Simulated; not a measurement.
Basis sets compared for In(NCMe)Cl3 (C2H3Cl3InN). Total charge 0; singlet. Geometry r2SCAN-D4/def2-SVP. The program on 4 threads of Arm Neoverse V2 on a shared host; times are rough, and most runs start from earlier orbitals.

```xyz
10

C     0.2901   -0.8618   -0.1414
C     0.7518   -2.2138   -0.3537
Cl   -0.4026    2.5162    2.6929
Cl   -3.0359    2.1303   -0.3267
Cl    0.6771    3.4991   -1.0579
In   -0.8123    2.3932    0.3831
N    -0.0797    0.2211    0.0283
H     0.6731   -2.4700   -1.4206
H     0.1369   -2.9125    0.2328
H     1.8015   -2.3018   -0.0367
```

In the def2 sets In takes a core potential, while STO-3G treats all electrons; there is no spin–orbit coupling.

STO-3G and 6-31G are all-electron sets without relativity, so their totals don't compare with the def2 sets.

Binding counts from free atoms (C triplet, Cl doublet, In doublet, N quartet, H doublet) in the same basis, without a counterpoise term.

```csv
level,functions,energy (Eh),HOMO (eV),LUMO (eV),binding per atom (eV),wall time
HF/STO-3G,72,-7177.2179,-9.29,6.17,3.53,0.5 s
PBE-D4/def2-SVP,137,-1702.4049,-6.71,-2.28,3.91,1.2 s
PBE0-D4/def2-SVP,137,-1702.5305,-8.19,-1.40,3.82,2.1 s
```

Q: Estimate the rows for HF/def2-TZVP, PBE-D4/def2-TZVP (with forces), PBE0-D4/def2-TZVP.

A: 
| level | functions | energy (Eh) | HOMO (eV) | LUMO (eV) | binding per atom (eV) | wall time |
| --- | --- | --- | --- | --- | --- | --- |
| HF/def2-TZVP | 272 | -1699.9271 | -11.76 | 2.02 | 2.72 | 4.2 s |
| PBE-D4/def2-TZVP (with forces) | 272 | -1703.0441 | -7.02 | -2.54 | 3.89 | 3.6 s |
| PBE0-D4/def2-TZVP | 272 | -1703.1614 | -8.45 | -1.62 | 3.80 | 7 s |
